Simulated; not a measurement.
## Cost against result

Saddle point of CH₈AsBO, singlet (CH₅BO ([BH2][O][CH3]) + AsH₃ → BAsH₄ ([BH2][AsH2]) + CH₄O ([CH3][OH]) (still joined by a long B–O bond); bonds formed: B1–As7, O2–H6; bonds broken: H6–As7; bonds weakened to dative contacts: B1–O2), PBE0-D4/def2-TZVP structure:

```xyz
12
angstrom
B -0.2096 0.5454 1.0221
O 0.3590 -0.7947 0.5705
C -0.5064 -1.5838 -0.2273
H -1.3930 0.6611 0.8662
H 0.3013 0.9311 2.0317
H 0.7154 0.2653 -0.0895
As 0.5686 2.0545 -0.4633
H -1.3857 -1.8686 0.3550
H 0.0381 -2.4755 -0.5382
H -0.8386 -1.0334 -1.1152
H 2.0677 1.8131 -0.5652
H 0.2835 1.4854 -1.8471
```

Barriers are electronic and count from the start structure reached by relaxing down the imaginary mode.

Basis: as named in each row; cores frozen in the correlated methods. Filled d shells of the heavier atoms are correlated. The def2 sets are not built for correlating such inner shells, so the correlated values are less sure here. B3LYP uses VWN-RPA correlation. Extrapolation: Hartree–Fock as exp(−7.88 √X), correlation as X^−2.97.

Times are rough, for one single point on 8 threads of a shared host (Intel Xeon).

The estimate by CCSD(T) at an estimated basis limit (MP2 extrapolated from triple and quadruple zeta, plus CCSD(T) − MP2 in triple zeta) is 38.41 kcal/mol.

| method | basis | time (s) | barrier (kcal/mol) | method less estimate |
| --- | --- | --- | --- | --- |
| HF | STO-3G | under 1 | 68.86 | 30.45 |
| PBE-D4 | STO-3G | under 1 | 35.53 | -2.88 |
| SPW92 | def2-SVP | under 1 | 21.86 | -16.55 |
| B3LYP-D4 | 6-31G | 1 | 41.49 | 3.08 |
| PBE-D4 | def2-SVP | 1 | 29.79 | -8.61 |
| PBE0-D4 | def2-SVP | 2 | 33.87 | -4.54 |
| SPW92 | def2-TZVPP | 2 | 22.15 | -16.26 |
| BLYP-D4 | def2-TZVPP | 2 | 37.43 | -0.98 |
| PBE-D4 | def2-TZVPP | 3 | 29.78 | -8.63 |
| B3LYP-D4 | def2-TZVPP | 3 | 39.88 | 1.47 |
| BHLYP-D4 | def2-TZVPP | 3 | 45.06 | 6.66 |
| PBE0-D4 | def2-TZVPP | 4 | 33.51 | -4.90 |
| wB97M-V | def2-SVP | 4 | 38.91 | 0.50 |
| r2SCAN-D4 | def2-TZVPP | 4 | 33.06 | -5.35 |
| CAM-B3LYP-D4 | def2-TZVPP | 4 | 41.14 | 2.73 |
| r2SCAN0-D4 | def2-TZVPP | 5 | 35.59 | -2.82 |
| RPA on PBE | def2-TZVPP | 6 | 39.20 | 0.79 |
| B2PLYP | def2-TZVPP | 6 | 40.01 | 1.60 |
| PBE-QIDH | def2-TZVPP | 6 | 35.83 | -2.58 |
| CCSD(T) | def2-SVP | 7 | 43.86 | 5.45 |
| wB97X-V | def2-TZVPP | 8 | 39.35 | 0.94 |
| wB97M-V | def2-TZVPP | 8 | 38.98 | 0.57 |
| B97M-V | def2-TZVPP | 8 | 39.23 | 0.82 |
| MP2 | def2-QZVPP | 29 | 34.99 | -3.42 |
| CCSD(T) | def2-TZVPP | 120 | 38.95 | 0.54 |

All methods are single points on the PBE0-D4 structures.

T1 diagnostic: at most 0.013.

Labels in which every atom is bracketed show which atoms are joined, not bond orders.
